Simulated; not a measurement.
Results at the PBE0-D4/def2-TZVP geometry: HOMO–LUMO gap (ωB97M-V/def2-TZVPP) 9.04 eV; HOMO–LUMO gap (B3LYP/def2-TZVPP) 4.41 eV; HOMO–LUMO gap (PBE/def2-TZVPP) 2.81 eV.

Each molecule was computed in one conformer, which needn't be the lowest.

Which molecule gave them?
A. `[Cl][Ga-]1([Cl])[O]C=CC=[O+]1`
B. `[OH][Sn-]1[O]C(C(F)(F)F)=CC(C(F)(F)F)=[O+]1`
C. `FC(F)(F)C1=CC(C(F)(F)F)=[O+][B-](Cl)(Cl)O1`
D. `CC1=CC(C(F)(F)F)=[O+][Ti-]([OH])([Cl])([Cl])[O]1`

B. The others give `FC(F)(F)C1=CC(C(F)(F)F)=[O+][B-](Cl)(Cl)O1`: 8.73, 3.90, 2.32; `CC1=CC(C(F)(F)F)=[O+][Ti-]([OH])([Cl])([Cl])[O]1`: 9.34, 4.72, 3.17; `[Cl][Ga-]1([Cl])[O]C=CC=[O+]1`: 9.63, 4.97, 3.38.

B3LYP here is the variant with VWN-RPA as its local correlation; programs differ in this.

Wall time of a run on species here: PBE0-D4/def2-TZVP vibrational analysis, 3 min. It ran on one NVIDIA H100 GPU, with 3 threads (processor not recorded). Shared GPU; development build.
